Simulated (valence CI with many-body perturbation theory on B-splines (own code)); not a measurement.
# Ts LXVIII: E2, M1 decay

Method: valence CI with perturbative core correlation (CI+MBPT): four valence electrons over a frozen Dirac-Fock core [Kr] 4d10, a basis of 8 s, 8 p, 9 d, 9 f, 6 g, 3 h, 2 i functions for each j, with the one-electron correlation potential Σ1 (screened to all orders), the two-electron term Σ2, the three-electron term Σ3, Breit, model QED; selected single and double excitations, second order for the rest, scaled by the run's own slope (own B-spline code, finite nucleus).

The last digits are not significant, and no measured levels were compared; by estimate large intervals hold to a few tenths of a per cent, small ones and those within an open d or f shell to about a per cent. Only levels of the ground parity were solved; by the run's estimate the other parity begins above the list, which can be wrong where configurations are misplaced. The start configuration was taken from a lighter ion of the sequence.

Lines 51 to 100 of 120 in falling wavelength, among levels below 154.40 eV, chosen from the decays that carry over 1 % of a level's rate. Wavelengths and rates use the calculated energies. Electric multipoles are in the length gauge, E1 and E2 with the static RPA response of the core. Weak lines are less certain than strong ones. Lines between different terms over intervals too small for the method are left out, as are lines whose strength nearly cancels.

Levels are named by their leading jj configuration (3d3/2^4 stands for four electrons in 3d with j = 3/2), which in mixed levels can hold well under half, so a name can repeat and another be missing. Letters in brackets count levels of one name in rising energy.

```tsv
λ vac (nm)	Upper	Lower	Type	A (s⁻¹)	Branch %
24.08	(4f5/2^2 4f7/2^2) J=7 [a]	(4f5/2^3 4f7/2) J=6 [a]	M1	1.20e+06	59.6
24.03	(4f5/2^2 4f7/2^2) J=4 [b]	(4f5/2^3 4f7/2) J=5 [b]	M1	1.13e+05	5.9
23.90	(4f5/2^3 4f7/2) J=2 [a]	(4f5/2^4) J=2	M1	9.40e+05	100.0
23.88	(4f5/2^2 4f7/2^2) J=8 [a]	(4f5/2^3 4f7/2) J=8	M1	1.25e+06	67.9
23.69	(4f5/2^2 4f7/2^2) J=8 [a]	(4f5/2^3 4f7/2) J=7	M1	5.89e+05	32.1
23.58	(4f5/2^2 4f7/2^2) J=2 [a]	(4f5/2^3 4f7/2) J=3 [b]	M1	6.62e+05	22.1
23.58	(4f5/2^2 4f7/2^2) J=1 [a]	(4f5/2^3 4f7/2) J=2 [b]	M1	9.94e+05	49.9
23.44	(4f5/2^2 4f7/2^2) J=6 [b]	(4f5/2^3 4f7/2) J=5 [b]	M1	4.49e+05	39.9
23.44	(4f5/2^2 4f7/2^2) J=2 [b]	(4f5/2^3 4f7/2) J=2 [b]	M1	1.55e+06	61.5
23.39	(4f5/2^2 4f7/2^2) J=4 [a]	(4f5/2^3 4f7/2) J=3 [a]	M1	8.29e+05	22.9
23.37	(4f5/2^3 4f7/2) J=3 [b]	(4f5/2^4) J=2	M1	2.07e+06	96.1
23.31	(4f5/2^2 4f7/2^2) J=3 [a]	(4f5/2^3 4f7/2) J=3 [b]	M1	1.34e+05	4.8
23.30	(4f5/2^2 4f7/2^2) J=4 [c]	(4f5/2^3 4f7/2) J=5 [b]	M1	6.98e+04	2.5
23.27	(4f5/2^2 4f7/2^2) J=5 [b]	(4f5/2^3 4f7/2) J=5 [b]	M1	7.92e+05	59.1
22.91	(4f5/2^2 4f7/2^2) J=5 [a]	(4f5/2^3 4f7/2) J=6 [a]	M1	9.79e+04	3.5
22.81	(4f5/2^2 4f7/2^2) J=3 [a]	(4f5/2^3 4f7/2) J=2 [a]	M1	1.60e+06	57.1
22.81	(4f5/2^2 4f7/2^2) J=2 [a]	(4f5/2^3 4f7/2) J=3 [a]	M1	5.41e+05	18.1
22.76	(4f5/2^2 4f7/2^2) J=6 [a]	(4f5/2^3 4f7/2) J=5 [a]	M1	3.44e+06	91.1
22.65	(4f5/2^3 4f7/2) J=4 [a]	(4f5/2^4) J=4	M1	1.62e+06	100.0
22.55	(4f5/2^2 4f7/2^2) J=3 [a]	(4f5/2^3 4f7/2) J=3 [a]	M1	8.00e+05	28.5
22.50	(4f5/2^2 4f7/2^2) J=2 [b]	(4f5/2^3 4f7/2) J=3 [b]	M1	2.29e+05	9.1
22.43	(4f5/2^3 4f7/2) J=2 [b]	(4f5/2^4) J=2	M1	3.26e+05	99.8
22.04	(4f5/2^2 4f7/2^2) J=2 [c]	(4f5/2^3 4f7/2) J=2 [b]	M1	1.83e+05	6.9
22.03	(4f5/2^2 4f7/2^2) J=2 [b]	(4f5/2^3 4f7/2) J=2 [a]	M1	7.30e+05	28.9
21.98	(4f5/2^2 4f7/2^2) J=2 [a]	(4f5/2^3 4f7/2) J=1 [a]	M1	1.75e+06	58.3
21.91	(4f5/2^2 4f7/2^2) J=4 [b]	(4f5/2^3 4f7/2) J=3 [b]	M1	9.90e+05	51.5
21.89	(4f5/2^2 4f7/2^2) J=9	(4f5/2^3 4f7/2) J=8	M1	1.26e+06	100.0
21.65	(4f5/2^2 4f7/2^2) J=5 [a]	(4f5/2^3 4f7/2) J=4 [a]	M1	1.76e+06	62.2
21.63	(4f5/2^2 4f7/2^2) J=4 [a]	(4f5/2^3 4f7/2) J=4 [a]	M1	2.15e+06	59.5
21.62	(4f5/2^2 4f7/2^2) J=3 [b]	(4f5/2^3 4f7/2) J=2 [b]	M1	3.02e+05	22.8
21.49	(4f5/2^2 4f7/2^2) J=8 [b]	(4f5/2^3 4f7/2) J=8	M1	1.14e+04	1.9
21.42	(4f5/2^3 4f7/2) J=6 [a]	(4f5/2^4) J=4	E2	1.53e+02	5.0
21.33	(4f5/2^2 4f7/2^2) J=8 [b]	(4f5/2^3 4f7/2) J=7	M1	5.79e+05	97.8
21.30	(4f5/2^2 4f7/2^2) J=4 [c]	(4f5/2^3 4f7/2) J=3 [b]	M1	1.95e+06	71.2
21.24	(4f5/2^2 4f7/2^2) J=4 [b]	(4f5/2^3 4f7/2) J=3 [a]	M1	3.66e+05	19.1
21.21	(4f5/2^2 4f7/2^2) J=2 [c]	(4f5/2^3 4f7/2) J=3 [b]	M1	4.96e+05	18.8
21.15	(4f5/2^2 4f7/2^2) J=1 [a]	(4f5/2^3 4f7/2) J=1 [a]	M1	9.89e+05	49.6
21.00	(4f5/2^3 4f7/2) J=3 [a]	(4f5/2^4) J=4	M1	6.20e+05	94.1
20.91	(4f5/2^2 4f7/2^2) J=3 [a]	(4f5/2^3 4f7/2) J=4 [a]	M1	1.20e+05	4.3
20.82	(4f5/2^2 4f7/2^2) J=3 [b]	(4f5/2^3 4f7/2) J=3 [b]	M1	2.34e+05	17.7
20.79	(4f5/2^2 4f7/2^2) J=2 [c]	(4f5/2^3 4f7/2) J=2 [a]	M1	7.87e+05	29.8
20.66	(4f5/2^2 4f7/2^2) J=4 [c]	(4f5/2^3 4f7/2) J=3 [a]	M1	2.53e+05	9.2
20.59	(4f5/2^2 4f7/2^2) J=6 [b]	(4f5/2^3 4f7/2) J=7	M1	4.85e+04	4.3
20.58	(4f5/2^2 4f7/2^2) J=2 [c]	(4f5/2^3 4f7/2) J=3 [a]	M1	8.29e+05	31.4
20.41	(4f5/2^2 4f7/2^2) J=3 [b]	(4f5/2^3 4f7/2) J=2 [a]	M1	2.81e+05	21.2
20.38	(4f5/2^3 4f7/2) J=3 [b]	(4f5/2^4) J=4	M1	8.32e+04	3.9
20.38	(4f5/2^2 4f7/2^2) J=6 [b]	(4f5/2^3 4f7/2) J=6 [a]	M1	5.59e+05	49.6
20.25	(4f5/2^2 4f7/2^2) J=5 [b]	(4f5/2^3 4f7/2) J=6 [a]	M1	4.48e+05	33.4
20.21	(4f5/2^2 4f7/2^2) J=3 [b]	(4f5/2^3 4f7/2) J=3 [a]	M1	8.94e+04	6.7
20.20	(4f5/2^2 4f7/2^2) J=7 [b]	(4f5/2^3 4f7/2) J=8	M1	3.70e+05	46.1
```

Run time: the run behind this took 3.5 min on one thread of Intel Xeon at 2.3 GHz. The host was shared with other jobs.
